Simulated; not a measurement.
An input meant for `O=P(O)(O)CCCCc1ccc(-c2ccc(-c3cccs3)s2)s1` (charge 0, singlet).

```yaml
crystal:
  periodic: [false, false, false]
  atoms:
    - {symbol: O, position_ang: [-12.389779, 1.439472, -5.951407]}
    - {symbol: P, position_ang: [-11.082959, 0.565525, -3.618906]}
    - {symbol: O, position_ang: [-12.523924, 1.312121, -0.997745]}
    - {symbol: O, position_ang: [-10.794826, -2.507540, -3.488840]}
    - {symbol: C, position_ang: [-7.930080, 1.700239, -3.011003]}
    - {symbol: C, position_ang: [-6.904686, 1.404072, -0.319036]}
    - {symbol: C, position_ang: [-6.624763, -1.322113, 0.581079]}
    - {symbol: C, position_ang: [-5.400711, -1.509144, 3.207609]}
    - {symbol: C, position_ang: [-2.808318, -0.390713, 3.364702]}
    - {symbol: C, position_ang: [-1.968319, 1.609409, 4.811462]}
    - {symbol: C, position_ang: [0.623061, 2.193580, 4.452522]}
    - {symbol: C, position_ang: [1.795986, 0.644814, 2.693797]}
    - {symbol: C, position_ang: [4.387923, 0.714335, 1.850137]}
    - {symbol: C, position_ang: [6.117274, 2.677764, 2.079593]}
    - {symbol: C, position_ang: [8.512084, 2.111385, 1.050632]}
    - {symbol: C, position_ang: [8.663651, -0.295118, 0.010762]}
    - {symbol: C, position_ang: [10.809423, -1.480997, -1.187473]}
    - {symbol: C, position_ang: [13.336655, -0.791796, -1.027240]}
    - {symbol: C, position_ang: [14.952522, -2.365183, -2.477289]}
    - {symbol: C, position_ang: [13.669190, -4.254859, -3.725553]}
    - {symbol: S, position_ang: [10.465225, -4.101069, -3.161100]}
    - {symbol: S, position_ang: [5.792328, -1.874428, 0.368460]}
    - {symbol: S, position_ang: [-0.361840, -1.545902, 1.492264]}
    - {symbol: H, position_ang: [-14.298827, 1.619320, -1.333120]}
    - {symbol: H, position_ang: [-11.801737, -3.247887, -4.829715]}
    - {symbol: H, position_ang: [-6.699458, 0.748464, -4.402912]}
    - {symbol: H, position_ang: [-7.986700, 3.714282, -3.551295]}
    - {symbol: H, position_ang: [-8.145069, 2.445630, 0.997244]}
    - {symbol: H, position_ang: [-5.042321, 2.341942, -0.243437]}
    - {symbol: H, position_ang: [-5.483031, -2.403383, -0.796839]}
    - {symbol: H, position_ang: [-8.482971, -2.260834, 0.642790]}
    - {symbol: H, position_ang: [-5.351424, -3.515161, 3.786071]}
    - {symbol: H, position_ang: [-6.592673, -0.523817, 4.607830]}
    - {symbol: H, position_ang: [-3.207085, 2.616405, 6.121739]}
    - {symbol: H, position_ang: [1.629899, 3.675146, 5.476224]}
    - {symbol: H, position_ang: [5.623120, 4.498047, 2.916847]}
    - {symbol: H, position_ang: [10.087567, 3.442964, 0.998070]}
    - {symbol: H, position_ang: [13.989447, 0.778127, 0.142815]}
    - {symbol: H, position_ang: [17.000289, -2.131638, -2.582365]}
    - {symbol: H, position_ang: [14.425803, -5.731459, -4.947371]}
basis:
  gaussian: {orbitals: pcseg-2, fitting: {mean_field: def2-universal-jkfit}}
magnetization: {spin_polarized: true, initial_magnetization: 0}
hamiltonian: {xc: {name: r2SCAN}}
scf: {omitted_lower_state_checks: [starts]}
output: {forces: true}
```

```sh
$ dft run in.yaml --threads 2 --pin off --events-out ev --progress --plain --max-ram 32768MiB --backend cuda --devices 0, --max-vram 18GiB
```

Shortened log:

```
Functional definition: r2SCAN
2249 factors; integrals over basis functions are off by at most 1.5e0 eV
mean field evaluation 1: about -64512.4002 eV, gradient 1.2e2 eV
mean field evaluation 2: about -58950.5238 eV, gradient 4.2e2 eV
mean field evaluation 4: about -58630.2641 eV, gradient 3.7e2 eV
mean field evaluation 8: about -64618.2640 eV, gradient 2.0e1 eV
mean field evaluation 16: about -64622.7177 eV, gradient 4.9e0 eV
mean field evaluation 32: about -64634.7803 eV, gradient 2.7e-1 eV
mean field -64634.78320342 eV, -2375.2844716961 hartree, gradient 3.2e-6 eV, S^2 20.654202; 0 other end points of the search recorded, 0 dependent functions left out
reference -64634.78330292 eV, -2375.2844753526 hartree; 100, 100 occupied and 844, 844 virtual orbitals, 2249 factors
Total energy: -64634.78330292 eV, -2375.2844753526 hartree
Atom 0 at   -12.389779     1.439472    -5.951407 Å, force     0.542994    -0.374984     1.079225 eV/Å
Atom 1 at   -11.082959     0.565525    -3.618906 Å, force    -0.409400     0.101406    -0.447223 eV/Å
Atom 2 at   -12.523924     1.312121    -0.997745 Å, force    -2.214901     0.286488    -0.998231 eV/Å
Atom 3 at   -10.794826    -2.507540    -3.488840 Å, force    -1.460794    -0.525530    -1.871653 eV/Å
Atom 4 at    -7.930080     1.700239    -3.011003 Å, force     1.003912     0.790776    -1.133847 eV/Å
Atom 5 at    -6.904686     1.404072    -0.319036 Å, force     0.299215     1.062853     0.900666 eV/Å
Atom 6 at    -6.624763    -1.322113     0.581079 Å, force    -0.511453    -1.112527    -0.900770 eV/Å
Atom 7 at    -5.400711    -1.509144     3.207609 Å, force    -0.571395    -0.578868     1.283667 eV/Å
Atom 8 at    -2.808318    -0.390713     3.364702 Å, force     0.459589     0.690517     0.368324 eV/Å
Atom 9 at    -1.968319     1.609409     4.811462 Å, force    -0.339090     0.139235    -0.015388 eV/Å
Atom 10 at     0.623061     2.193580     4.452522 Å, force     0.184843     0.171081     0.052792 eV/Å
Atom 11 at     1.795986     0.644814     2.693797 Å, force    -0.548392     0.260405     0.506253 eV/Å
Atom 12 at     4.387923     0.714335     1.850137 Å, force     0.465582     0.457581     0.091597 eV/Å
Atom 13 at     6.117274     2.677764     2.079593 Å, force     0.082429     0.293363    -0.134356 eV/Å
Atom 14 at     8.512084     2.111385     1.050632 Å, force     0.142405     0.180987    -0.103132 eV/Å
Atom 15 at     8.663651    -0.295118     0.010762 Å, force    -0.206063     0.576380     0.274834 eV/Å
Atom 16 at    10.809423    -1.480997    -1.187473 Å, force     0.710310     0.218790     0.143605 eV/Å
Atom 17 at    13.336655    -0.791796    -1.027240 Å, force     0.189317     0.481130     0.372411 eV/Å
Atom 18 at    14.952522    -2.365183    -2.477289 Å, force     0.135636    -0.229826    -0.177892 eV/Å
Atom 19 at    13.669190    -4.254859    -3.725553 Å, force     0.614700     0.018283    -0.071604 eV/Å
Atom 20 at    10.465225    -4.101069    -3.161100 Å, force     0.811200     0.493199     0.249078 eV/Å
Atom 21 at     5.792328    -1.874428     0.368460 Å, force     0.370885     0.971749     0.271891 eV/Å
Atom 22 at    -0.361840    -1.545902     1.492264 Å, force    -0.050242     0.879472     0.814065 eV/Å
Atom 23 at   -14.298827     1.619320    -1.333120 Å, force     2.485586    -0.430239     0.447942 eV/Å
Atom 24 at   -11.801737    -3.247887    -4.829715 Å, force     1.396401     1.037518     1.859234 eV/Å
Atom 25 at    -6.699458     0.748464    -4.402912 Å, force    -1.120024     0.846473     1.238046 eV/Å
Atom 26 at    -7.986700     3.714282    -3.551295 Å, force     0.057950    -1.811145     0.475438 eV/Å
Atom 27 at    -8.145069     2.445630     0.997244 Å, force     1.124186    -0.924503    -1.181838 eV/Å
Atom 28 at    -5.042321     2.341942    -0.243437 Å, force    -1.620376    -0.794668    -0.079190 eV/Å
Atom 29 at    -5.483031    -2.403383    -0.796839 Å, force    -1.033510     0.947661     1.205566 eV/Å
Atom 30 at    -8.482971    -2.260834     0.642790 Å, force     1.704051     0.824456    -0.075936 eV/Å
Atom 31 at    -5.351424    -3.515161     3.786071 Å, force    -0.142456     1.778982    -0.501198 eV/Å
Atom 32 at    -6.592673    -0.523817     4.607830 Å, force     1.047466    -0.923361    -1.224376 eV/Å
Atom 33 at    -3.207085     2.616405     6.121739 Å, force     1.248184    -1.026880    -1.174180 eV/Å
Atom 34 at     1.629899     3.675146     5.476224 Å, force    -0.908554    -1.294231    -0.813146 eV/Å
Atom 35 at     5.623120     4.498047     2.916847 Å, force     0.404166    -1.689800    -0.683942 eV/Å
Atom 36 at    10.087567     3.442964     0.998070 Å, force    -1.362694    -1.097732     0.131639 eV/Å
Atom 37 at    13.989447     0.778127     0.142815 Å, force    -0.740864    -1.690241    -1.245964 eV/Å
Atom 38 at    17.000289    -2.131638    -2.582365 Å, force    -1.707550    -0.191787     0.094489 eV/Å
Atom 39 at    14.425803    -5.731459    -4.947371 Å, force    -0.533248     1.187539     0.973104 eV/Å
Dipole moment:    -0.620194     0.167282    -0.702035 e Å
Checks for a lower state left out: starts
```

In this input the coordinates are in bohr but typed as ångström. The run converged. The result belongs to that input, not to the species as meant.

The unrestricted singlet has broken spin symmetry (⟨S²⟩ up to 20.65).

Timing: the run behind this (40 atoms in its input) took 79 s (wall time) on one NVIDIA H100 GPU, with 2 threads of AMD EPYC 7R13. The host and GPU were shared with other jobs. The program was a development build.
